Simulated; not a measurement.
Program: an electronic-structure code. Geometries: PBE0-D4/def2-TZVP. ΔE: electronic, gas phase. CCSD(T)/CBS is the MP2 limit (def2-TZVPP, def2-QZVPP) plus CCSD(T) − MP2 in def2-TZVPP, frozen cores. Functionals use def2-TZVPP. B3LYP here is the variant with VWN-RPA as its local correlation; programs differ in this. HSE06 is defined as in plane-wave codes. For Ge outer-core shells are correlated without core-valence functions, which leaves a few kJ/mol of doubt a bond. Scalar relativity is left out up to krypton.

Reaction (cleavage of the Ge–Si bond): `[GeH3][SiH]1BO1` + `C1=CN1` → `[GeH3][N]1C=C1` + `B1O[SiH2]1`

```json
{"level": "LDA (SPW92)", "ΔE (kJ/mol)": "44.6", "difference from CCSD(T)/CBS": "9.7"}
{"level": "PBE-D4", "ΔE (kJ/mol)": "45.3", "difference from CCSD(T)/CBS": "10.4"}
{"level": "revPBE-D4", "ΔE (kJ/mol)": "41.4", "difference from CCSD(T)/CBS": "6.5"}
{"level": "BLYP-D4", "ΔE (kJ/mol)": "32.8", "difference from CCSD(T)/CBS": "-2.1"}
{"level": "r2SCAN-D4", "ΔE (kJ/mol)": "39.9", "difference from CCSD(T)/CBS": "5.0"}
{"level": "B97M-V", "ΔE (kJ/mol)": "36.8", "difference from CCSD(T)/CBS": "1.9"}
{"level": "B3LYP-D4", "ΔE (kJ/mol)": "35.0", "difference from CCSD(T)/CBS": "0.1"}
{"level": "r2SCANh-D4", "ΔE (kJ/mol)": "40.7", "difference from CCSD(T)/CBS": "5.8"}
{"level": "r2SCAN0-D4", "ΔE (kJ/mol)": "41.6", "difference from CCSD(T)/CBS": "6.7"}
{"level": "HSE06-D4", "ΔE (kJ/mol)": "46.0", "difference from CCSD(T)/CBS": "11.1"}
{"level": "BHLYP-D4", "ΔE (kJ/mol)": "34.7", "difference from CCSD(T)/CBS": "-0.2"}
{"level": "CAM-B3LYP-D4", "ΔE (kJ/mol)": "33.0", "difference from CCSD(T)/CBS": "-1.9"}
{"level": "ωB97X-V", "ΔE (kJ/mol)": "35.6", "difference from CCSD(T)/CBS": "0.7"}
{"level": "ωB97M-V", "ΔE (kJ/mol)": "35.7", "difference from CCSD(T)/CBS": "0.8"}
{"level": "B2PLYP", "ΔE (kJ/mol)": "32.1", "difference from CCSD(T)/CBS": "-2.8"}
{"level": "PBE-QIDH", "ΔE (kJ/mol)": "38.7", "difference from CCSD(T)/CBS": "3.8"}
{"level": "revPBE", "ΔE (kJ/mol)": "46.7", "difference from CCSD(T)/CBS": "11.8"}
{"level": "BLYP", "ΔE (kJ/mol)": "35.4", "difference from CCSD(T)/CBS": "0.5"}
{"level": "PBE0", "ΔE (kJ/mol)": "46.6", "difference from CCSD(T)/CBS": "11.7"}
{"level": "B3LYP", "ΔE (kJ/mol)": "36.5", "difference from CCSD(T)/CBS": "1.6"}
{"level": "r2SCANh", "ΔE (kJ/mol)": "40.8", "difference from CCSD(T)/CBS": "5.9"}
{"level": "r2SCAN0", "ΔE (kJ/mol)": "41.7", "difference from CCSD(T)/CBS": "6.8"}
{"level": "BHLYP", "ΔE (kJ/mol)": "34.4", "difference from CCSD(T)/CBS": "-0.5"}
{"level": "CAM-B3LYP", "ΔE (kJ/mol)": "33.4", "difference from CCSD(T)/CBS": "-1.5"}
{"level": "LC-ωPBE", "ΔE (kJ/mol)": "42.1", "difference from CCSD(T)/CBS": "7.2"}
{"level": "RPA@PBE/def2-TZVPP", "ΔE (kJ/mol)": "30.3", "difference from CCSD(T)/CBS": "-4.6"}
{"level": "HF/def2-SVP", "ΔE (kJ/mol)": "32.4", "difference from CCSD(T)/CBS": "-2.5"}
{"level": "MP2/def2-SVP", "ΔE (kJ/mol)": "28.0", "difference from CCSD(T)/CBS": "-6.9"}
{"level": "CCSD/def2-SVP", "ΔE (kJ/mol)": "34.3", "difference from CCSD(T)/CBS": "-0.6"}
{"level": "CCSD(T)/def2-SVP", "ΔE (kJ/mol)": "33.2", "difference from CCSD(T)/CBS": "-1.7"}
{"level": "HF/def2-TZVPP", "ΔE (kJ/mol)": "27.9", "difference from CCSD(T)/CBS": "-7.0"}
{"level": "MP2/def2-TZVPP", "ΔE (kJ/mol)": "26.8", "difference from CCSD(T)/CBS": "-8.1"}
{"level": "SCS-MP2/def2-TZVPP", "ΔE (kJ/mol)": "24.8", "difference from CCSD(T)/CBS": "-10.1"}
{"level": "CCSD/def2-TZVPP", "ΔE (kJ/mol)": "34.3", "difference from CCSD(T)/CBS": "-0.6"}
{"level": "CCSD(T)/def2-TZVPP", "ΔE (kJ/mol)": "33.6", "difference from CCSD(T)/CBS": "-1.3"}
{"level": "HF/def2-QZVPP", "ΔE (kJ/mol)": "26.9", "difference from CCSD(T)/CBS": "-8.0"}
{"level": "MP2/def2-QZVPP", "ΔE (kJ/mol)": "27.2", "difference from CCSD(T)/CBS": "-7.7"}
{"level": "SCS-MP2/def2-QZVPP", "ΔE (kJ/mol)": "25.2", "difference from CCSD(T)/CBS": "-9.7"}
{"level": "HF/CBS(def2)", "ΔE (kJ/mol)": "26.8", "difference from CCSD(T)/CBS": "-8.1"}
{"level": "CCSD/CBS(def2)", "ΔE (kJ/mol)": "35.6", "difference from CCSD(T)/CBS": "0.7"}
{"level": "CCSD(T)/CBS", "ΔE (kJ/mol)": "34.9", "difference from CCSD(T)/CBS": "0"}
```

Largest T1 diagnostic among the species: 0.017.

Leaving LDA and LC-ωPBE aside and taking each functional with its dispersion term where it has one, the values spread over 13.9 kJ/mol, from B2PLYP to HSE06-D4.

CCSD(T)/CBS has its own doubt, a few kJ/mol and more with outer-core shells, so smaller differences from it don't rank the levels.

Wall times of runs on species here (6 to 9 atoms): revPBE-D4/def2-TZVPP single point (4 runs), 0.7 to 2.2 s each; CCSD(T)/def2-SVP single point (4 runs), 0.5 to 6 s each; CAM-B3LYP-D4/def2-TZVPP single point (4 runs), 1 to 3.7 s each; r2SCAN-D4/def2-TZVPP single point (4 runs), 1.4 to 5.5 s each; wB97M-V/def2-TZVPP single point (4 runs), 3.1 to 14 s each; PBE0-D4/def2-TZVP vibrational analysis (4 runs), 23 s to 2.4 min each. They ran on 2 to 4 threads of various AMD EPYC and Arm Neoverse processors. The hosts were shared with other jobs. The program was a development build.
